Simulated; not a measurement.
Coupled-cluster diagnostics for CuB₆⁻.

Geometry of the singlet (PBE-D4/def2-SVPD):

```xyz
7

Cu    0.7746    2.3416    0.9920
B     0.0479    0.4902    0.0290
B    -0.3287   -1.3138   -0.3913
B     0.9687    0.5161    1.4485
B     0.5562   -0.8571    0.9290
B    -1.1772   -1.3035   -1.7057
B    -0.8416    0.1267   -1.3015
```

Correlated methods freeze 15 core orbitals. The structure comes from a short search, and lower isomers may exist.

Task: Estimate the CCSD(T) correlation energy, the shares of MP2 and (T), T1 and the reference's ⟨S²⟩ for: charge -1, singlet, own geometry in def2-TZVPD; and the rough time on 4 threads of Intel Xeon Platinum 8259CL on a shared host.

Result: 
| state | basis | correlation (eV) | MP2 share (%) | (T) share (%) | T1 | ⟨S²⟩ (pure) | wall time | remarks |
| --- | --- | --- | --- | --- | --- | --- | --- | --- |
| charge -1, singlet, own geometry | def2-TZVPD | -29.835 | 99.3 | 7.4 | 0.038 | 0.00 (0.00) | 12 min | restricted SCF unstable |
Customary marks for T1 are 0.02 (closed shells), 0.045 (open shells) and about 0.05 (3d metals). T1 exceeds 0.02 in 1 of 1 rows and 0.045 in 0; the higher it lies, the less the single-reference result can be trusted.
